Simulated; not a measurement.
A short molecular-dynamics run on BCl2Et (C₂H₅BCl₂).

```yaml
crystal:
  periodic: [false, false, false]
  atoms:
    - {symbol: B, position_ang: [0.580442, 1.101343, 0.578905]}
    - {symbol: Cl, position_ang: [2.342646, 1.124543, 0.546425]}
    - {symbol: Cl, position_ang: [-0.262968, 2.644671, 0.472528]}
    - {symbol: C, position_ang: [-0.202162, -0.249294, 0.602360]}
    - {symbol: C, position_ang: [-0.369521, -0.776250, -0.837824]}
    - {symbol: H, position_ang: [-1.194673, -0.110641, 1.062037]}
    - {symbol: H, position_ang: [0.346714, -0.994844, 1.202159]}
    - {symbol: H, position_ang: [-0.916862, -1.731556, -0.847079]}
    - {symbol: H, position_ang: [-0.931273, -0.063211, -1.462053]}
    - {symbol: H, position_ang: [0.607658, -0.944772, -1.317457]}
basis:
  gaussian: {orbitals: def2-SVP}
hamiltonian: {xc: {name: revPBE}, dispersion: d4}
md: {timestep: 0.5 fs, n_steps: 15, ensemble: nvt_nose_hoover, temperature: 300, initial_velocities: maxwell_boltzmann, seed: 825}
scf: {omitted_lower_state_checks: [starts]}
```

```sh
$ dft run in.yaml --threads 4 --pin off --events-out ev --progress --plain --max-ram 3916MiB
```

```tsv
step	time (fs)	potential energy (eV)	kinetic (eV)	T (K)	conserved (eV)
0	0.0	-27865.1381	0.3102	300	-27864.8279
1	0.5	-27865.1312	0.3034	293	-27864.8278
2	1.0	-27865.1128	0.2853	276	-27864.8275
3	1.5	-27865.0872	0.2601	251	-27864.8272
4	2.0	-27865.0603	0.2335	226	-27864.8268
5	2.5	-27865.0376	0.2110	204	-27864.8266
6	3.0	-27865.0220	0.1954	189	-27864.8266
7	3.5	-27865.0132	0.1864	180	-27864.8268
8	4.0	-27865.0085	0.1815	176	-27864.8270
9	4.5	-27865.0045	0.1773	171	-27864.8272
10	5.0	-27864.9981	0.1709	165	-27864.8273
11	5.5	-27864.9878	0.1606	155	-27864.8273
12	6.0	-27864.9734	0.1463	142	-27864.8272
13	6.5	-27864.9564	0.1295	125	-27864.8271
14	7.0	-27864.9392	0.1125	109	-27864.8269
15	7.5	-27864.9253	0.0988	96	-27864.8266
```

Velocities are drawn at the set temperature; a run this short doesn't reach equilibrium.

Frames (Å, forces in eV/Å):

```xyz
10
time=0.0 fs
B     0.580    1.101    0.579    0.031    0.054    0.029
Cl    2.343    1.125    0.546    0.210    0.007   -0.005
Cl   -0.263    2.645    0.473   -0.098    0.186   -0.015
C    -0.202   -0.249    0.602   -0.013   -0.023   -0.008
C    -0.370   -0.776   -0.838    0.005    0.015    0.032
H    -1.195   -0.111    1.062   -0.206    0.027    0.104
H     0.347   -0.995    1.202    0.111   -0.154    0.132
H    -0.917   -1.732   -0.847   -0.131   -0.232   -0.012
H    -0.931   -0.063   -1.462   -0.123    0.157   -0.144
H     0.608   -0.945   -1.317    0.215   -0.037   -0.113
10
time=0.5 fs
B     0.581    1.103    0.576    0.066    0.004    0.056
Cl    2.342    1.124    0.547    0.261    0.021   -0.011
Cl   -0.263    2.644    0.473   -0.111    0.204   -0.023
C    -0.200   -0.248    0.600   -0.065   -0.039    0.091
C    -0.370   -0.776   -0.838    0.369   -0.435    0.136
H    -1.189   -0.095    1.069   -0.178   -0.022    0.028
H     0.337   -1.006    1.196    0.139   -0.081    0.154
H    -0.925   -1.732   -0.839   -0.057   -0.121   -0.030
H    -0.925   -0.070   -1.453   -0.315    0.430   -0.430
H     0.617   -0.959   -1.318   -0.109    0.039    0.030
10
time=1.0 fs
B     0.582    1.104    0.574    0.100   -0.044    0.081
Cl    2.341    1.124    0.547    0.311    0.035   -0.017
Cl   -0.263    2.644    0.474   -0.123    0.222   -0.030
C    -0.198   -0.246    0.598   -0.122   -0.067    0.208
C    -0.369   -0.777   -0.837    0.689   -0.872    0.238
H    -1.184   -0.080    1.075   -0.135   -0.076   -0.055
H     0.327   -1.017    1.190    0.157    0.007    0.163
H    -0.933   -1.733   -0.831    0.023   -0.004   -0.050
H    -0.918   -0.076   -1.445   -0.492    0.682   -0.697
H     0.626   -0.974   -1.318   -0.407    0.117    0.158
10
time=1.5 fs
B     0.583    1.105    0.571    0.131   -0.091    0.106
Cl    2.340    1.124    0.547    0.362    0.049   -0.023
Cl   -0.263    2.644    0.475   -0.135    0.239   -0.037
C    -0.197   -0.245    0.595   -0.179   -0.104    0.336
C    -0.369   -0.777   -0.837    0.926   -1.248    0.317
H    -1.179   -0.065    1.082   -0.084   -0.133   -0.140
H     0.318   -1.029    1.184    0.166    0.107    0.165
H    -0.941   -1.734   -0.823    0.100    0.110   -0.072
H    -0.914   -0.081   -1.439   -0.626    0.879   -0.916
H     0.635   -0.988   -1.318   -0.661    0.193    0.264
10
time=2.0 fs
B     0.584    1.106    0.568    0.159   -0.135    0.130
Cl    2.339    1.124    0.548    0.413    0.062   -0.029
Cl   -0.263    2.644    0.476   -0.146    0.255   -0.044
C    -0.195   -0.244    0.593   -0.234   -0.146    0.467
C    -0.369   -0.778   -0.836    1.051   -1.517    0.348
H    -1.175   -0.050    1.088   -0.030   -0.192   -0.224
H     0.310   -1.040    1.179    0.170    0.212    0.161
H    -0.949   -1.734   -0.816    0.170    0.212   -0.096
H    -0.910   -0.083   -1.435   -0.695    0.989   -1.056
H     0.641   -1.002   -1.318   -0.859    0.261    0.343
10
time=2.5 fs
B     0.585    1.108    0.566    0.183   -0.178    0.153
Cl    2.338    1.124    0.548    0.464    0.075   -0.034
Cl   -0.263    2.644    0.476   -0.155    0.270   -0.050
C    -0.193   -0.242    0.591   -0.283   -0.190    0.594
C    -0.368   -0.779   -0.836    1.049   -1.647    0.316
H    -1.170   -0.036    1.094    0.019   -0.250   -0.303
H     0.301   -1.050    1.174    0.171    0.318    0.154
H    -0.956   -1.734   -0.809    0.227    0.293   -0.120
H    -0.909   -0.083   -1.433   -0.682    0.991   -1.101
H     0.646   -1.016   -1.316   -0.993    0.318    0.393
10
time=3.0 fs
B     0.586    1.109    0.563    0.202   -0.218    0.174
Cl    2.337    1.124    0.548    0.515    0.088   -0.040
Cl   -0.263    2.644    0.477   -0.164    0.285   -0.057
C    -0.192   -0.241    0.589   -0.324   -0.230    0.708
C    -0.367   -0.780   -0.835    0.920   -1.629    0.217
H    -1.166   -0.022    1.099    0.057   -0.307   -0.374
H     0.293   -1.060    1.169    0.174    0.419    0.149
H    -0.963   -1.733   -0.801    0.267    0.349   -0.144
H    -0.909   -0.081   -1.434   -0.586    0.882   -1.046
H     0.648   -1.028   -1.314   -1.062    0.360    0.412
10
time=3.5 fs
B     0.587    1.110    0.560    0.216   -0.255    0.194
Cl    2.336    1.124    0.548    0.567    0.100   -0.045
Cl   -0.263    2.643    0.478   -0.172    0.298   -0.063
C    -0.190   -0.240    0.587   -0.355   -0.263    0.803
C    -0.366   -0.782   -0.835    0.680   -1.473    0.065
H    -1.161   -0.009    1.103    0.080   -0.359   -0.432
H     0.286   -1.069    1.165    0.179    0.509    0.147
H    -0.970   -1.732   -0.795    0.288    0.378   -0.167
H    -0.910   -0.077   -1.438   -0.421    0.679   -0.905
H     0.648   -1.040   -1.310   -1.063    0.387    0.402
10
time=4.0 fs
B     0.588    1.111    0.558    0.224   -0.289    0.213
Cl    2.335    1.124    0.549    0.618    0.111   -0.050
Cl   -0.263    2.643    0.479   -0.178    0.309   -0.068
C    -0.188   -0.239    0.585   -0.376   -0.286    0.874
C    -0.365   -0.784   -0.834    0.357   -1.208   -0.115
H    -1.156    0.003    1.106    0.086   -0.405   -0.477
H     0.279   -1.076    1.161    0.189    0.583    0.152
H    -0.975   -1.729   -0.788    0.289    0.378   -0.187
H    -0.912   -0.070   -1.443   -0.211    0.412   -0.704
H     0.645   -1.050   -1.306   -0.999    0.395    0.363
10
time=4.5 fs
B     0.589    1.112    0.556    0.226   -0.320    0.230
Cl    2.335    1.124    0.549    0.669    0.122   -0.054
Cl   -0.263    2.643    0.479   -0.183    0.320   -0.074
C    -0.187   -0.238    0.583   -0.385   -0.297    0.916
C    -0.364   -0.786   -0.833   -0.021   -0.869   -0.294
H    -1.151    0.014    1.108    0.072   -0.444   -0.505
H     0.272   -1.082    1.158    0.205    0.638    0.163
H    -0.980   -1.726   -0.783    0.269    0.350   -0.204
H    -0.915   -0.063   -1.451    0.017    0.117   -0.472
H     0.640   -1.060   -1.301   -0.869    0.383    0.295
10
time=5.0 fs
B     0.591    1.113    0.553    0.221   -0.348    0.245
Cl    2.334    1.124    0.549    0.721    0.132   -0.059
Cl   -0.264    2.643    0.480   -0.186    0.328   -0.079
C    -0.186   -0.236    0.582   -0.384   -0.294    0.927
C    -0.363   -0.788   -0.833   -0.426   -0.489   -0.446
H    -1.146    0.024    1.109    0.037   -0.473   -0.517
H     0.266   -1.087    1.154    0.227    0.671    0.182
H    -0.984   -1.722   -0.777    0.230    0.295   -0.217
H    -0.918   -0.056   -1.459    0.238   -0.174   -0.236
H     0.633   -1.069   -1.295   -0.678    0.352    0.201
10
time=5.5 fs
B     0.592    1.114    0.551    0.210   -0.372    0.259
Cl    2.333    1.124    0.549    0.771    0.142   -0.063
Cl   -0.264    2.643    0.481   -0.188    0.335   -0.084
C    -0.184   -0.235    0.581   -0.372   -0.279    0.907
C    -0.362   -0.791   -0.832   -0.834   -0.096   -0.554
H    -1.140    0.033    1.108   -0.016   -0.493   -0.512
H     0.261   -1.090    1.152    0.255    0.681    0.209
H    -0.988   -1.717   -0.772    0.172    0.218   -0.227
H    -0.920   -0.049   -1.469    0.434   -0.437   -0.017
H     0.624   -1.077   -1.288   -0.432    0.300    0.083
10
time=6.0 fs
B     0.593    1.115    0.549    0.192   -0.392    0.271
Cl    2.333    1.124    0.550    0.821    0.150   -0.068
Cl   -0.264    2.643    0.482   -0.188    0.341   -0.089
C    -0.183   -0.234    0.580   -0.350   -0.250    0.856
C    -0.361   -0.793   -0.832   -1.226    0.288   -0.610
H    -1.135    0.041    1.107   -0.088   -0.503   -0.492
H     0.256   -1.091    1.150    0.288    0.669    0.242
H    -0.991   -1.711   -0.768    0.101    0.122   -0.232
H    -0.921   -0.043   -1.478    0.593   -0.655    0.173
H     0.614   -1.084   -1.282   -0.144    0.230   -0.053
10
time=6.5 fs
B     0.595    1.116    0.546    0.168   -0.408    0.283
Cl    2.332    1.124    0.550    0.870    0.158   -0.071
Cl   -0.264    2.643    0.482   -0.186    0.344   -0.093
C    -0.182   -0.234    0.579   -0.320   -0.211    0.778
C    -0.360   -0.796   -0.832   -1.582    0.643   -0.616
H    -1.130    0.047    1.104   -0.173   -0.502   -0.456
H     0.251   -1.091    1.148    0.324    0.634    0.281
H    -0.994   -1.706   -0.764    0.019    0.015   -0.232
H    -0.921   -0.039   -1.486    0.711   -0.821    0.324
H     0.604   -1.091   -1.275    0.169    0.147   -0.197
10
time=7.0 fs
B     0.596    1.116    0.544    0.138   -0.419    0.293
Cl    2.332    1.124    0.550    0.918    0.165   -0.075
Cl   -0.264    2.643    0.483   -0.184    0.346   -0.097
C    -0.181   -0.233    0.578   -0.285   -0.164    0.677
C    -0.359   -0.798   -0.832   -1.879    0.952   -0.581
H    -1.125    0.053    1.100   -0.268   -0.492   -0.408
H     0.248   -1.089    1.147    0.363    0.582    0.324
H    -0.997   -1.700   -0.761   -0.066   -0.098   -0.229
H    -0.919   -0.037   -1.494    0.784   -0.930    0.435
H     0.594   -1.097   -1.269    0.479    0.057   -0.337
10
time=7.5 fs
B     0.597    1.117    0.542    0.101   -0.424    0.303
Cl    2.331    1.124    0.550    0.964    0.171   -0.078
Cl   -0.264    2.643    0.484   -0.179    0.347   -0.102
C    -0.180   -0.232    0.577   -0.248   -0.110    0.559
C    -0.359   -0.800   -0.832   -2.090    1.194   -0.520
H    -1.121    0.057    1.095   -0.368   -0.474   -0.352
H     0.245   -1.086    1.147    0.401    0.515    0.368
H    -1.000   -1.694   -0.758   -0.148   -0.206   -0.224
H    -0.916   -0.036   -1.501    0.814   -0.982    0.504
H     0.585   -1.104   -1.264    0.753   -0.030   -0.459
```

It took 29 s on 4 threads of Intel Xeon on a shared host.
